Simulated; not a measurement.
# One elementary step

Start structure (C2H8Zn, singlet), relaxed at PBE0-D4/def2-TZVP:

Zn1  (0.204, 1.640, -0.433)
H2  (-0.170, 1.936, -1.902)
C3  (0.681, 1.297, 1.419)
H4  (-0.703, -0.991, -1.708)
C5  (-0.609, -1.709, -0.892)
H6  (0.072, 1.898, 2.100)
H7  (1.730, 1.540, 1.606)
H8  (0.529, 0.245, 1.673)
H9  (-1.251, -1.412, -0.063)
H10  (0.427, -1.749, -0.553)
H11  (-0.910, -2.694, -1.246)
(Å)

The step: CH₄Zn ([CH3][ZnH]) + CH₄ → C₂H₆Zn ([CH3][Zn][CH3]) + H₂; bonds formed: Zn1–C5, H2–H4; bonds broken: Zn1–H2, H4–C5. Program: an electronic-structure code. Basis: def2-TZVPP and def2-QZVPP. Cores are frozen in the correlated methods. The 3s and 3p shells of Cu and Zn are frozen; filled d shells are correlated. Extrapolation: Hartree–Fock as exp(−7.88 √X), correlation as X^−2.97. Energies below are by CCSD(T) at an estimated basis limit (MP2 extrapolated from triple and quadruple zeta, plus CCSD(T) − MP2 in triple zeta).

Q: What are the electronic barrier and the energy of the step, from the start structure to the end structure? (To be estimated.)

A: By the calculation: Barrier 2.246 eV; step energy 0.403 eV (uphill); reverse barrier, their difference, 1.844 eV. Barrier and step energy count from the start structure, the reverse barrier from the end structure.

The saddle point: One imaginary mode of 1498i cm⁻¹.
```tsv
pair	start (Å)	saddle (Å)	end (Å)
Zn1–C5	3.48	2.18	1.94
H2–H4	2.98	1.09	0.75
Zn1–H2	1.55	1.78	3.15
H4–C5	1.09	1.52	3.95
```

Zero-point energy (harmonic, PBE0-D4): ZPE is 2.360 eV at the start and 2.258 eV at the saddle, so the barrier goes from 2.246 to 2.144 eV.

The T1 diagnostic stays at or below 0.014. The start structure is not quite a true minimum (one mode of 28i cm⁻¹).

Labels in which every atom is bracketed show which atoms are joined, not bond orders.

For scale, one of the runs: CCSD(T)/def2-TZVPP, 238 basis functions, launched by `dft run in.yaml --threads 8 --pin off --events-out ev --progress --plain --max-ram 19148MiB`. The run took 14 s on 8 CPU threads of an Intel Xeon 6975P-C (shared host), with 4.9 GiB of host memory at its peak.
